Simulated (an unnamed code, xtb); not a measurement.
## Two isomers of C2HFTe

Structure X: `FC=C=[Te]`, a singlet. Structure Y: `C#C[Te]F`, a singlet. Both are isolated molecules in the gas phase, relaxed with PBE0-D3(BJ)/def2-SVP.

X (Å):

```xyz
5

C    -1.1636   -0.0506    0.0630
C    -1.2291   -1.3655    0.1153
F    -2.2213    0.7458    0.2049
Te   -1.2732   -3.2702    0.1830
H    -0.2184    0.4791   -0.1033
```

Y (Å):

```xyz
5

C    -0.1583   -0.6099    1.0430
C    -0.9573   -0.4342    0.1401
F    -3.3626   -1.6133   -1.1408
Te   -2.2297   -0.0542   -1.3821
H     0.5429   -0.7724    1.8424
```

Runs give these differences E(Y) − E(X): GFN2-xTB −18.7 kcal/mol; HF/STO-3G +10.1 kcal/mol (at GFN2-xTB geometries); r2SCAN-D4/def2-SVP +7.5 kcal/mol (at GFN2-xTB geometries).

Question: Estimate which is lower in electronic energy at CCSD(T)/def2-TZVPP, and by roughly how much.

Answer: The CCSD(T)/def2-TZVPP calculation puts structure Y lower, by 3.1 kcal/mol.

How the difference moves with the method:

```tsv
level	geometry	E(Y) − E(X) (kcal/mol)	departure from the last row (kcal/mol)	job, with rough time for the two
GFN2-xTB	GFN2-xTB	−18.7	−15.5	optimisation
HF/STO-3G	GFN2-xTB	+10.1	+13.2	single point, 0.86 s
r2SCAN-D4/def2-SVP	GFN2-xTB	+7.5	+10.6	single point, 4 s
PBE0-D3(BJ)/def2-SVP	PBE0-D3(BJ)/def2-SVP	+6.4	+9.5	optimisation, 34 s
HF/def2-TZVPP	PBE0-D3(BJ)/def2-SVP	−9.3	−6.2	part of the CCSD(T) run
MP2/def2-TZVPP	PBE0-D3(BJ)/def2-SVP	−4.8	−1.7	part of the CCSD(T) run
CCSD(T)/def2-TZVPP	PBE0-D3(BJ)/def2-SVP	−3.1		single point, 2.5 min
```

As drawn, Y has 1 C≡C, 1 C–Te, 1 F–Te in place of 1 C–F, 1 C=C, 1 C=Te.

HF/STO-3G, r2SCAN-D4/def2-SVP, PBE0-D3(BJ)/def2-SVP put the two in the other order. The largest departure from CCSD(T)/def2-TZVPP is that of GFN2-xTB, 15.5 kcal/mol.

With harmonic frequencies from PBE0-D3(BJ)/def2-SVP (ideal gas, rigid rotor, one conformer each, 298.15 K, 1 atm): the zero-point term adds −1.3 kcal/mol; ΔH is −4.1 and ΔG −4.8 kcal/mol.

The correlated steps freeze 7 core orbitals; the filled d shell of Te is correlated, in a basis made for valence electrons. Atoms past krypton carry core potentials in the def2 sets, other sets are all-electron and non-relativistic, and no spin–orbit term is included. Run with the unnamed code, xtb 6.7.1; the last row on 1 thread of Arm Neoverse V1 on a shared host.

Wall-clock times with 5 atoms in the input: unnamed code (10 runs), 0.42 s to 1.8 min each. They ran on one thread of Arm Neoverse V1. The machines were shared, and the unnamed code was a development build.
